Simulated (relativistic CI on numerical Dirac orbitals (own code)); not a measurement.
**Md³⁺ (5f12) in a crystal field**

Calculated by Dirac-Coulomb-Breit CI, separate exchange-only KLI orbitals for each configuration, model QED (radiative potential, 1s self-energy scaled to tabulated hydrogen-like ionisation energies), valence Slater integrals scaled by 0.85, one configuration in a parametric crystal field (own radial code).

Field parameters in Wybourne normalisation; cubic f-shell fields have B⁴₄ = √(5/14) B⁴₀ and B⁶₄ = −√(7/2) B⁶₀. The field is a parameter set, without covalency.

S is read from ⟨S²⟩ = S(S + 1).

Powder χT (cm³ K mol⁻¹) by Van Vleck's formula, with temperature-independent terms:

```
                                                                 Field     2 K    5 K   10 K   20 K  50 K  100 K  200 K  300 K
             D3h, B20 = 2510, B40 = -450, B60 = -1350, B66 = -290 cm⁻¹   0.155  0.387  0.774   1.55  3.63   5.31   6.25   6.59
   D4h, B20 = -1110, B40 = 5360, B44 = -2660, B60 = -50, B64 = 80 cm⁻¹   0.082  0.205   0.41   0.82  2.04   3.73   5.37   5.97
D4h, B20 = -2310, B40 = 1950, B44 = -3040, B60 = -700, B64 = -210 cm⁻¹    3.76   3.83   3.95   4.19  4.88   5.71   6.35   6.59
 D4h, B20 = 4380, B40 = -3210, B44 = -3120, B60 = 1880, B64 = 940 cm⁻¹   0.231  0.579   1.16   2.29   4.5   5.57   6.08   6.28
                                      Oh, B40 = -3590, B60 = 1520 cm⁻¹  0.0632  0.158  0.316  0.632  1.58   3.07   4.92   5.68
                                       Oh, B40 = 3560, B60 = 1690 cm⁻¹  0.0559   0.14   0.28  0.559   1.4   2.79    4.9   5.78
```

Question: For D3h, B20 = 2510, B40 = -450, B60 = -1350, B66 = -290 cm⁻¹: what effective moment follows at 300 K?

Answer: μ_eff = √(8χT) = 7.26 μB. The LS value g√(J(J + 1)) of the free ion's ³H6 level is 7.56 μB.
